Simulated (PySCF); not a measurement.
# Spinor energies of Ac⁶⁴⁺ (actinium, charge +64)

Start: [Ar] 3d7; 3d3/2 filled at m_j = -3/2, -1/2, +1/2, +3/2; 3d5/2 filled at m_j = +1/2, +3/2, +5/2. Calculated with PySCF 2.14 in an even-tempered Gaussian basis (15 s from 21 bohr⁻², ratio 2.8; 13 p from 28 bohr⁻², ratio 2.8; 8 d from 28 bohr⁻², ratio 2.8; 3 f from 95 bohr⁻², ratio 3): generalised Hartree-Fock with the X2C-1e Hamiltonian and a Gaussian nucleus; one run each with spin-orbit coupling (SO) switched off, then screened by Boettger's factors.

| spinor shell | electrons | ε, spin-free (eV) | ε, screened SO (eV) | weight of nominal j (screened SO) | rms radius, screened SO (bohr) |
| --- | --- | --- | --- | --- | --- |
| 1s1/2 | 2 | -111851.4 | -111784.0 | 1.000 | 0.0161 |
| 2s1/2 | 2 | -24320.2 | -24296.5 | 1.000 | 0.0647 |
| 2p1/2 | 2 | -21168.4 | -23575.2 | 1.000 | 0.0544 |
| 3s1/2 | 2 | -9014.1 | -9006.8 | 1.000 | 0.161 |
| 3p1/2 | 2 | -8098.6 | -8707.3 | 1.000 | 0.153 |
| 3p3/2 | 4 | -8098.6 | -7867.8 | 1.000 | 0.170 |
| 3d3/2 | 4 | -7347.1 | -7442.7 | 0.998 | 0.145 |
| 3d5/2 | 3 | -7347.1 | -7274.3 | 0.999 | 0.149 |

Question: Where does 2p3/2 lie, and what is the 2p spin-orbit splitting (screened SO)?

Answer: At -20282.0 eV, 3293.2 eV above 2p1/2.

```tsv
quantity	spin-free	screened SO
E (hartree)	-21709.68986	-21780.73305
M_J	9/2	9/2
⟨J²⟩	24.750	24.750
⟨L²⟩	12.000	16.557
⟨S²⟩	3.750	2.491
```

Each row is a mean over spinors that exchange with the open shell spreads, by up to 50.429 eV (3p3/2).

Breit and QED terms are absent; they matter most for the inner s and p1/2 levels.

Densities and radii are taken from the X2C orbitals without a picture-change correction, which distorts them close to the nucleus.

Without spin-orbit coupling the j labels of p, d and f shells carry no meaning; the spin-free column gives the mean over the occupied spinors of each nl shell.

Of two timed runs behind this, the shorter took 5.5 s of wall time and the longer 13 s, on one thread of Arm Neoverse V1. The hosts were shared with other jobs, which can slow a run. Work shared with other runs, such as the integrals, isn't counted.
